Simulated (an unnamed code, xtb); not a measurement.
**Two isomers of C7H9N**

Structure I is `Cc1cccc(C)n1`, a singlet and structure II is `Cc1ccccc1N`, a singlet. Both are isolated molecules in the gas phase, relaxed with PBE-D3(BJ)/def2-SVP; the shapes shown needn't be the lowest conformers.

I (Å):

| atom | x (Å) | y (Å) | z (Å) |
| --- | --- | --- | --- |
| C | -2.6770 | 0.0812 | 0.2138 |
| C | -1.2676 | 0.1697 | -0.3168 |
| C | -0.4609 | 1.2977 | -0.0586 |
| C | 0.8405 | 1.3283 | -0.5741 |
| C | 1.2978 | 0.2406 | -1.3280 |
| C | 0.4300 | -0.8508 | -1.5415 |
| C | 0.8686 | -2.0499 | -2.3449 |
| N | -0.8216 | -0.8744 | -1.0427 |
| H | -3.1302 | -0.8747 | -0.1058 |
| H | -2.6947 | 0.1338 | 1.3223 |
| H | -3.3024 | 0.9183 | -0.1605 |
| H | -0.8529 | 2.1358 | 0.5379 |
| H | 1.4942 | 2.1952 | -0.3904 |
| H | 2.3150 | 0.2318 | -1.7487 |
| H | 1.1586 | -1.7608 | -3.3765 |
| H | 1.7514 | -2.5418 | -1.8858 |
| H | 0.0403 | -2.7796 | -2.3971 |

II (Å):

| atom | x (Å) | y (Å) | z (Å) |
| --- | --- | --- | --- |
| C | -2.4134 | -0.2422 | -0.6045 |
| C | -0.9374 | 0.0369 | -0.7077 |
| C | -0.3707 | 1.2172 | -0.1984 |
| C | 1.0019 | 1.4903 | -0.3053 |
| C | 1.8333 | 0.5547 | -0.9401 |
| C | 1.2973 | -0.6322 | -1.4533 |
| C | -0.0853 | -0.9097 | -1.3481 |
| N | -0.6236 | -2.0627 | -1.9100 |
| H | -2.8684 | -0.4044 | -1.6063 |
| H | -2.9499 | 0.5946 | -0.1188 |
| H | -2.6260 | -1.1579 | -0.0060 |
| H | -1.0353 | 1.9443 | 0.2960 |
| H | 1.4164 | 2.4238 | 0.1023 |
| H | 2.9133 | 0.7458 | -1.0357 |
| H | 1.9538 | -1.3651 | -1.9497 |
| H | 0.0409 | -2.8095 | -2.1152 |
| H | -1.4911 | -2.4080 | -1.4985 |

Quicker runs give these differences E(II) − E(I): GFN2-xTB +25.45 kJ/mol; HF/STO-3G +41.43 kJ/mol (at GFN2-xTB geometries); r2SCAN-D4/def2-SVP −11.15 kJ/mol (at GFN2-xTB geometries).

Task: Which of the two would you expect CCSD(T)/def2-SVP + ΔMP2/def2-TZVPP electronic energies to favour?

Result: Not settled: CCSD(T)/def2-SVP + ΔMP2/def2-TZVPP gives E(II) − E(I) = −6.85 kJ/mol, but this leans on the basis-set step: CCSD(T) alone gives +4.52 kJ/mol.

The same difference at several levels:

```csv
level,geometry,E(II) − E(I) (kJ/mol),departure from the last row (kJ/mol),"job, with rough time for the two"
GFN2-xTB,GFN2-xTB,+25.45,+32.30,optimisation
HF/STO-3G,GFN2-xTB,+41.43,+48.29,"single point, 0.44 s"
r2SCAN-D4/def2-SVP,GFN2-xTB,−11.15,−4.30,"single point, 4.4 s"
PBE-D3(BJ)/def2-SVP,PBE-D3(BJ)/def2-SVP,−10.32,−3.47,"optimisation, 17 s"
HF/def2-SVP,PBE-D3(BJ)/def2-SVP,+4.87,+11.72,part of the CCSD(T) run
MP2/def2-SVP,PBE-D3(BJ)/def2-SVP,−1.75,+5.10,part of the CCSD(T) run
CCSD(T)/def2-SVP,PBE-D3(BJ)/def2-SVP,+4.52,+11.38,single point
CCSD(T)/def2-SVP + ΔMP2/def2-TZVPP,PBE-D3(BJ)/def2-SVP,−6.85,,"single point, 2 min"
```

As drawn, II has 2 C∷C, 1 C–N, 2 N–H in place of 1 C–C, 2 C∷N, 2 C–H (∷ is an aromatic bond).

GFN2-xTB, HF/STO-3G, HF/def2-SVP, CCSD(T)/def2-SVP put the two in the other order. MP2/def2-SVP finds them nearly level. The largest departure from CCSD(T)/def2-SVP + ΔMP2/def2-TZVPP is that of HF/STO-3G, 48.29 kJ/mol. The last row adds to CCSD(T) the change of the MP2 difference between the two basis sets, here −11.38 kJ/mol.

With thermal terms from frequencies at re-optimised GFN2-xTB minima (ideal gas, soft modes damped towards free rotors, one conformer each, 298.15 K, 1 atm): the zero-point term adds +3.25 kJ/mol; ΔH is −5.24 and ΔG −0.93 kJ/mol.

The correlated steps freeze 8 core orbitals. Run with the unnamed code, xtb 6.7.1; the last row on 4 threads of Arm Neoverse V1 on a shared host.

Wall times with 17 atoms in the input: unnamed code (10 runs), 0.22 to 47 s each. They ran on 4 threads of Arm Neoverse V1. Each time covers all that its run computed. The machines were shared, so the times are rough. The unnamed code was a development build.
